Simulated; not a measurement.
Reactions of C$_{3}$H$_{9}$AlS, SMILES `[CH3][Al]([CH3])[CH2]S`.

Gas-phase electronic energies from the program, PBE0-D4/def2-TZVP geometries. CCSD(T)/CBS adds triple-zeta CCSD(T) − MP2 to the extrapolated MP2 energy (def2 sets, frozen cores). This one scheme is used for every species. Double bonds are as drawn, so ΔE can hold a change between cis and trans. Functionals use def2-TZVPP. B3LYP here is the variant with VWN-RPA as its local correlation; programs differ in this. def2 core potentials past Kr. For Ge, Te, Zr outer-core shells are correlated without core-valence functions, which leaves a few kJ/mol of doubt a bond. Scalar relativity is left out up to krypton. One conformer a species, not always the lowest. Close contacts that the SMILES don't draw, and that count in the energies: S···Al 2.52 Å in `[CH3][Al]([CH3])[CH2]S`; S···Al 2.54 Å in `[AlH2][O]CS`; S···Al 2.50 Å in `[CH3][AlH][CH2]S`.

| reaction | B3LYP-D4 (kcal/mol) | PBE0-D4 (kcal/mol) | r2SCAN-D4 (kcal/mol) |
| --- | --- | --- | --- |
| `[CH3][Al]([CH3])[CH2]S` + `[OH][AlH2]` → `[AlH2][O]CS` + `[CH3][AlH][CH3]` | 19.0 | 18.7 | 19.3 |
| `[CH3][Al]([CH3])[CH2]S` + `C/N=C/Cl` → `C/N=C(/C)Cl` + `[CH3][AlH][CH2]S` | 0.7 | 0.5 | 0.1 |
| `[CH3][Al]([CH3])[CH2]S` + `O[SiH2]O` → `O[SiH2]OCS` + `[CH3][AlH][CH3]` | 20.8 | 23.2 | 23.9 |
| `[CH3][Al]([CH3])[CH2]S` + `C[NH][Zr]([NH]C)([NH]C)[NH]C` → `C[NH][Zr]([NH]C)([NH]C)[N](C)C` + `[CH3][AlH][CH2]S` | 14.8 | 14.8 | 15.4 |
| `[CH3][Al]([CH3])[CH2]S` + `[NH2][Ge][OH]` → `C[O][Ge][NH2]` + `[CH3][AlH][CH2]S` | 20.5 | 21.4 | 21.6 |
| `[CH3][Al]([CH3])[CH2]S` + H₂Te → `[CH3][Al]([CH3])[TeH]` + CH₃SH | -26.7 | -26.9 | -25.7 |
| `[CH3][Al]([CH3])[CH2]S` + `N=CCO` → `COCC=N` + `[CH3][AlH][CH2]S` | 23.4 | 25.0 | 25.2 |

Q: Give the CCSD(T)/CBS values in the same order. (An estimate is asked.)

A: The calculation gave: 21.2, 1.1, 23.9, 15.1, 22.1, -27.8, 24.6 kcal/mol.

Largest T1 diagnostic: 0.015, for `C[NH][Zr]([NH]C)([NH]C)[NH]C`.

Wall times of runs on species here (3 to 28 atoms): PBE0-D4/def2-TZVPP single point (18 runs), 0.25 to 13 s each on 2 to 4 threads, plus one NVIDIA H100 GPU for 2 of the runs; PBE0-D4/def2-TZVP vibrational analysis (14 runs), 1.5 s to 3.9 min each on 2 to 4 threads. They ran on various AMD EPYC, Arm Neoverse and Intel Xeon processors (where recorded). Some hosts and some GPUs were shared, so the times are rough. The program was a development build.
